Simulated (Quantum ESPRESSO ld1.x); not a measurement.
Species: Am8+. Configuration: [Hg] 5f3 6p4.

Calculated with ld1.x of Quantum ESPRESSO 7.5: Dirac Kohn-Sham, PBEsol, spin-unpolarised, spherical densities, point nucleus; open shells fill j = l - 1/2 first.

Energy parts (eV):
total: -829917
kinetic: 1038214
electron-nucleus: -2152530
Hartree: 297917
exchange-correlation: -13518

Orbitals (lengths in bohr, moments of r in powers of bohr; <r^-3> diverges for s and p1/2):
orbital  occ.  eigenvalue (eV)      <r>      <r^2>  <r^-3>
1s1/2       2          -125413  0.01299  0.0002383       -
2s1/2       2         -23804.1  0.05372   0.003493       -
2p1/2       2         -22973.8  0.04333   0.002392       -
2p3/2       4         -18477.2  0.05399   0.003554   39710
3s1/2       2         -6157.31   0.1401    0.02263       -
3p1/2       2         -5781.33   0.1314    0.02028       -
3p3/2       4         -4736.42   0.1505    0.02636    9989
3d3/2       4         -4151.42   0.1295    0.01970    1784
3d5/2       6         -3943.50   0.1351    0.02130    1346
4s1/2       2         -1683.50   0.3036     0.1042       -
4p1/2       2         -1512.86   0.3014     0.1036       -
4p3/2       4         -1235.73   0.3388     0.1304    2685
4d3/2       4         -967.248   0.3341     0.1286   453.3
4d5/2       6         -916.863   0.3451     0.1370   332.5
4f5/2       6         -563.494   0.3311     0.1279   83.85
4f7/2       8         -549.986   0.3364     0.1319   78.14
5s1/2       2         -467.237   0.6245     0.4360       -
5p1/2       2         -399.198   0.6466     0.4693       -
5p3/2       4         -330.122   0.7239     0.5877   668.6
5d3/2       4         -230.331   0.7956     0.7166   96.35
5d5/2       6         -219.795   0.8210     0.7628   69.91
5f5/2       3         -110.114    1.060      1.301   10.82
5f7/2       0         -108.431    1.076      1.341   10.01
6s1/2       2         -153.734    1.286      1.834       -
6p1/2       2         -131.056    1.383      2.124       -
6p3/2       2         -115.604    1.534      2.612   151.0
6d3/2       0         -84.9666    1.812      3.655   19.33
6d5/2       0         -82.8400    1.857      3.839   14.28
7s1/2       0         -72.9854    2.396      6.345       -

The highest occupied level is 5f5/2 at -110.11 eV. Summed over all electrons, <r^2> = 33.17 bohr^2, which gives a Langevin (diamagnetic) susceptibility term of -26.3 x 10^-6 cm^3/mol. For comparison, the ionisation energy in NIST's Atomic Spectra Database is 125 eV (theoretical). In exact Kohn-Sham theory the highest level is minus the ionisation energy; the functional's error, spin-orbit coupling or QED terms that a run lacks, the filling of open shells and the uncertainty of a tabulated value can all part the two.

Beside tabulated values, note that spin-unpolarised runs miss the spin-polarisation part of the exchange energy of open shells.

The run behind this needed 0.96 s on one thread (processor not recorded).
